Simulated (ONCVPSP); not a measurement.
Building the ONCV potential for Al (Z = 13) (LDA (Perdew-Wang 92), scalar-relativistic).

ONCVPSP 4.0.1 input, shortened (lines: element, Z, core and valence counts, functional; n l f; lmax; l rc ep ncon nbas qcut; lloc lpopt rc5 dvloc0; l nproj debl; icmod fcfact rcfact), LDA (Perdew-Wang 92), scalar-relativistic:

```
  Al 13.00    3    1  -001012      upf
    1    0    2.00
    2    0    2.00
    2    1    6.00
    3    0    1.00
    2
    0    1.35    0.00    4    8    4.10
    1    1.50    0.04    3    6    4.50
    2    1.10    0.05    4    7    9.60
    4    5    1.05    0.00
    0    2    2.80
    1    2    0.50
    2    1    2.90
    0    0.00    0.00
```

Task: Is a potential produced?

Result: No. ONCVPSP 4.0.1 stopped with "optimize: ERROR ps0norm > uunorm, code will stop": the continuity conditions at rc already need more norm inside rc than the all-electron wave has, so norm conservation cannot be met. It happened in the s channel.

Timing: the ONCVPSP run behind this lasted 0.23 s of wall time on one thread (processor not recorded).
